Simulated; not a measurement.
Np53+, 40 electrons, occupied as [Kr] 4d4 (the NIST ground configuration).

Calculated with a radial shooting solver on a logarithmic mesh with Libxc functionals: scalar-relativistic Kohn-Sham, SCAN, spin-polarised, spherical densities, finite nucleus; open shells are filled with parallel spins first (spin-orbit coupling, left out, can overturn this in heavy ions); meta-GGA in the generalised Kohn-Sham scheme; Fermi nuclear charge, rms radius 5.7436 fm.

Energy parts (hartree):
part                       energy
total                 -26664.7968
kinetic                31822.8102
electron-nucleus      -63299.1761
Hartree                 5179.3925
exchange-correlation    -367.8233

Orbitals (lengths in bohr, moments of r in powers of bohr):
orbital  occ.  eigenvalue (hartree)      <r^2>       <r^4>
1s up       1             -4481.837  0.0002540   1.852e-07
1s down     1             -4481.822  0.0002540   1.852e-07
2s up       1             -926.5089   0.003782  0.00002511
2s down     1             -926.3195   0.003781  0.00002511
2p up       3             -784.8784   0.003399  0.00002307
2p down     3             -784.6895   0.003398  0.00002307
3s up       1             -309.0448    0.02370   0.0008423
3s down     1             -308.9229    0.02369   0.0008403
3p up       3             -269.3542    0.02531   0.0009932
3p down     3             -269.2101    0.02528   0.0009895
3d up       5             -236.2936    0.02092   0.0007489
3d down     5             -236.0729    0.02090   0.0007466
4s up       1             -142.5143    0.09504     0.01254
4s down     1             -141.7340    0.09519     0.01259
4p up       3             -128.0058     0.1052     0.01554
4p down     3             -127.2476     0.1054     0.01562
4d up       4             -114.7664     0.1050     0.01602

The highest occupied level is 4d up at -3123.0 eV. Spin moment in Bohr magnetons: 4. The electron density at the nucleus is 7.464e+06 e/bohr^3 (large components only). The density falls to 0.001 e/bohr^3 at r = 0.83 bohr. For comparison, the ionisation energy in NIST's Atomic Spectra Database is 3181 eV (theoretical). In exact Kohn-Sham theory the highest level is minus the ionisation energy; the functional's error, spin-orbit coupling or QED terms that a run lacks, the filling of open shells and the uncertainty of a tabulated value can all part the two. The spin density at the nucleus is -34.69 e/bohr^3 (1s -27.27, 2s -74.44, 3s 28.35, 4s 38.67).

Empty levels of this run are not shown, since the potential may be unsettled where no density lies.

The calculation behind this needed 0.19 s on one thread (processor not recorded).
